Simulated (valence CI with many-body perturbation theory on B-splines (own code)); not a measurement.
**Fm86+: calculated level list**

Method: configuration interaction combined with many-body perturbation theory (CI+MBPT): four valence electrons over a frozen Dirac-Fock core [Ne], radial functions for each j: 11 s, 11 p, 10 d, 8 f, 5 g, 2 h, with the one-electron correlation potential Σ1 (screened to all orders), the two-electron term Σ2, the three-electron term Σ3, Breit, model QED; selected single and double excitations, second order for the rest, scaled by the run's own slope (own B-spline code, finite nucleus).

The last digits are not significant, and no measured levels were compared; by estimate large intervals hold to a few tenths of a per cent, small ones and those within an open d or f shell to about a per cent. Among the levels kept, up to 610 cm⁻¹ of a level comes from second order outside the variational space, and about a tenth of that is noise between levels of different J, which matters for small intervals.

Levels 1 to 45 of 165, with energies above the lowest level, (3s^2 3p1/2^2) J=0. "Leading %" is the weight of the configuration and term that name the level; weights of strongly mixed levels are sums over their largest components and can fall short, so below about 35 % the name and the second component can differ from the true leading terms, or belong to a minority configuration. In the jj column 3d3/2^4 stands for four electrons in 3d with j = 3/2. Lifetimes count E1, E2, E3, M1 and M2 decay at the calculated energies, and are blank where another channel may lead or the interval is too uncertain; long ones can be off by a factor of two.

```
No.  Configuration  Term  J  E (× 10³ cm⁻¹)  Leading %      g  Lifetime  Second component                    Leading jj
  1         3s²3p²    ³P  0            0.00         67                     33 % 3s²3p² ¹S          3s^2 3p1/2^2 (100 %)
  2         3s²3p²    ³P  1           12838        100  1.477   43.5 ps                        3s^2 3p1/2 3p3/2 (100 %)
  3         3s²3p²    ¹D  2           12937         66  1.140    580 ps    34 % 3s²3p² ³P      3s^2 3p1/2 3p3/2 (100 %)
  4          3s3p³   ³P°  2           15124         48  1.468   14.5 ps    23 % 3s3p³ ⁵S°       3s 3p1/2^2 3p3/2 (97 %)
  5          3s3p³   ¹P°  1           15381         22  1.026    149 fs    21 % 3s3p³ ³D°       3s 3p1/2^2 3p3/2 (70 %)
  6        3s²3p3d   ³F°  2           15441         73  0.751   38.4 ps  19 % 3s²3p3d ¹D°       3s^2 3p1/2 3d3/2 (98 %)
  7        3s²3p3d   ³D°  1           16070         36  0.909   11.4 fs  22 % 3s²3p3d ¹P°       3s^2 3p1/2 3d3/2 (70 %)
  8        3s3p²3d    ³D  1           17787         48  0.460   7.76 ps   34 % 3s3p²3d ⁵F      3s 3p1/2^2 3d3/2 (100 %)
  9        3s3p²3d    ³D  2           17881         30  1.086   7.68 ps   15 % 3s3p²3d ³F      3s 3p1/2^2 3d3/2 (100 %)
 10        3s²3p3d   ³P°  2           18305         47  1.267    596 fs  35 % 3s²3p3d ³D°       3s^2 3p1/2 3d5/2 (99 %)
 11        3s²3p3d   ³F°  3           18336         47  1.086    743 fs  31 % 3s²3p3d ¹F°      3s^2 3p1/2 3d5/2 (100 %)
 12        3s3p²3d    ³D  3           20598         39  1.315    717 fs   16 % 3s3p²3d ⁵D      3s 3p1/2^2 3d5/2 (100 %)
 13        3s3p²3d    ³D  2           20773         26  1.032    676 fs   24 % 3s3p²3d ³F      3s 3p1/2^2 3d5/2 (100 %)
 14         3s²3p²    ³P  2           25878         65  1.304   10.2 ps    34 % 3s²3p² ¹D           3s^2 3p3/2^2 (99 %)
 15         3s²3p²    ¹S  0           26118         66          13.0 ps    32 % 3s²3p² ³P           3s^2 3p3/2^2 (99 %)
 16          3s3p³   ³D°  2           27815         50  1.501    122 fs    44 % 3s3p³ ⁵S°       3s 3p1/2 3p3/2^2 (94 %)
 17          3s3p³   ³D°  3           28053         95  1.294    176 fs                         3s 3p1/2 3p3/2^2 (95 %)
 18          3s3p³   ³P°  0           28140         77           123 fs  22 % 3s²3p3d ³P°       3s 3p1/2 3p3/2^2 (77 %)
 19          3s3p³   ¹D°  2           28285         45  1.101   58.9 fs  20 % 3s²3p3d ³D°       3s 3p1/2 3p3/2^2 (59 %)
 20          3s3p³   ³P°  1           28325         23  1.226   84.3 fs  19 % 3s²3p3d ³P°       3s 3p1/2 3p3/2^2 (68 %)
 21          3s3p³   ³P°  1           28509         35  1.309   17.6 fs    26 % 3s3p³ ³S°       3s 3p1/2 3p3/2^2 (99 %)
 22        3s²3p3d   ³F°  3           28737         49  1.057   26.9 fs  38 % 3s²3p3d ¹F°       3s^2 3p3/2 3d3/2 (95 %)
 23        3s²3p3d   ³P°  0           28878         77          16.3 fs    23 % 3s3p³ ³P°       3s^2 3p3/2 3d3/2 (77 %)
 24        3s²3p3d   ³P°  1           28879         36  1.128   12.5 fs  27 % 3s²3p3d ³D°       3s^2 3p3/2 3d3/2 (68 %)
 25          3s3p³   ¹D°  2           28903         32  1.043   10.3 fs  30 % 3s²3p3d ³D°       3s^2 3p3/2 3d3/2 (53 %)
 26        3s3p²3d    ⁵F  2           30290         36  1.080    629 fs   15 % 3s3p²3d ³F   3s 3p1/2 3p3/2 3d3/2 (88 %)
 27        3s3p²3d    ⁵D  0           30346         77          2.90 ps   14 % 3s3p²3d ³P   3s 3p1/2 3p3/2 3d3/2 (97 %)
 28        3s3p²3d    ⁵D  1           30370         48  1.083    891 fs   24 % 3s3p²3d ⁵F  3s 3p1/2 3p3/2 3d3/2 (100 %)
 29        3s3p²3d    ⁵F  3           30440         40  1.098    780 fs   36 % 3s3p²3d ³F   3s 3p1/2 3p3/2 3d3/2 (99 %)
 30        3s3p²3d    ³G  4           30649         33  1.118   6.57 ps   22 % 3s3p²3d ¹G   3s 3p1/2 3p3/2 3d3/2 (99 %)
 31            3p⁴    ³P  2           30651         33  1.246   77.5 fs       17 % 3p⁴ ¹D        3p1/2^2 3p3/2^2 (50 %)
 32        3s3p²3d    ³F  2           30791         49  0.900   55.2 fs    12 % 3s²3d² ³F   3s 3p1/2 3p3/2 3d3/2 (83 %)
 33            3p⁴    ¹S  0           30842         37          67.1 fs       19 % 3p⁴ ³P        3p1/2^2 3p3/2^2 (56 %)
 34        3s3p²3d    ³D  3           30913         28  1.129   23.9 fs   21 % 3s3p²3d ¹F   3s 3p1/2 3p3/2 3d3/2 (99 %)
 35        3s3p²3d    ³P  1           30975         26  1.421   22.6 fs   19 % 3s3p²3d ⁵P   3s 3p1/2 3p3/2 3d3/2 (99 %)
 36        3s3p²3d    ³G  3           31002         32  1.023   22.0 fs   19 % 3s3p²3d ³F   3s 3p1/2 3p3/2 3d3/2 (99 %)
 37        3s3p²3d    ³D  1           31017         45  0.962   20.2 fs   14 % 3s3p²3d ⁵P  3s 3p1/2 3p3/2 3d3/2 (100 %)
 38        3s3p²3d    ³D  2           31065         18  1.246   14.8 fs       12 % 3p⁴ ³P   3s 3p1/2 3p3/2 3d3/2 (80 %)
 39        3s²3p3d   ³F°  4           31075         99  1.225   26.2 ps                         3s^2 3p3/2 3d5/2 (99 %)
 40        3s²3p3d   ¹D°  2           31204         44  1.197    832 fs  43 % 3s²3p3d ³P°       3s^2 3p3/2 3d5/2 (99 %)
 41         3s²3d²    ³F  2           31316         21  0.974   11.5 fs   20 % 3s3p²3d ³F   3s 3p1/2 3p3/2 3d3/2 (52 %)
 42        3s3p²3d    ³D  1           31370         36  0.991   10.9 fs   27 % 3s3p²3d ¹P   3s 3p1/2 3p3/2 3d3/2 (99 %)
 43         3s²3d²    ³P  0           31411         24          13.9 fs       22 % 3p⁴ ¹S           3s^2 3d3/2^2 (37 %)
 44        3s²3p3d   ³D°  3           31426         67  1.204    357 fs  30 % 3s²3p3d ¹F°       3s^2 3p3/2 3d5/2 (98 %)
 45        3s²3p3d   ¹P°  1           31564         61  1.066    479 fs  28 % 3s²3p3d ³P°       3s^2 3p3/2 3d5/2 (98 %)
```

The ionisation energy to 3s²3p ²P°1/2 of the next ion comes out as 14186 eV (NIST: 14180 ± 240 eV (theoretical)). All 165 levels together are meant to be complete up to 48468 × 10³ cm⁻¹.

Time and hardware: the run behind this needed 1.8 min (wall time) on one thread of Arm Neoverse V2. The host was shared, so the time is rough.
